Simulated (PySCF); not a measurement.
B(H)(F)2(HOMe) (CH5BF2O), SMILES CO.FBF (of its parts, which are bonded in the computed structure), neutral, multiplicity 1. Atoms are numbered in the order given.

```xyz
10

B      0.6478    -0.5022     0.4616
H      1.8044    -0.8313     0.2720
F      0.4343     0.4676     1.3969
F     -0.3060    -1.4649     0.4395
C     -0.9772     0.9226    -1.1013
O      0.3209     0.3313    -1.0002
H     -1.1120     1.7015    -0.3378
H     -1.6900     0.1101    -0.9234
H     -1.1155     1.3282    -2.1123
H      1.0148     0.9924    -1.1242
```
Charge 0, spin multiplicity 1.

The structure is a stationary point at PBE0-D3(BJ)/def2-SVP. The structure was generated by enumeration; whether it is a known compound was not checked.

Two levels are set side by side: PBE/pcSseg-1 (PySCF) and HF/pcSseg-1 (PySCF). GIAO shifts against BF3 (¹¹B), CFCl3 (¹⁹F), H2O (¹⁷O), TMS (¹H), TMS (¹³C) at the same level; non-relativistic, no solvent, atoms listed together averaged. Differences are taken from unrounded values.

| quantity | HF | PBE | PBE minus HF |
|---|---|---|---|
| δ(¹¹B) of B1 (ppm) | -7.3 | -7.1 | 0.3 |
| δ(¹H) of H2 (ppm) | 3.32 | 3.90 | 0.58 |
| δ(¹³C) of C5 (ppm) | 48.5 | 50.8 | 2.3 |
| δ(¹⁷O) of O6 (ppm) | 36.9 | 69.7 | 32.8 |
| δ(¹H) of H10 (ppm) | 2.48 | 1.77 | -0.70 |

Rough cost on one machine, each run with all the roots and properties that it gave: HF against PBE within a factor of 2.
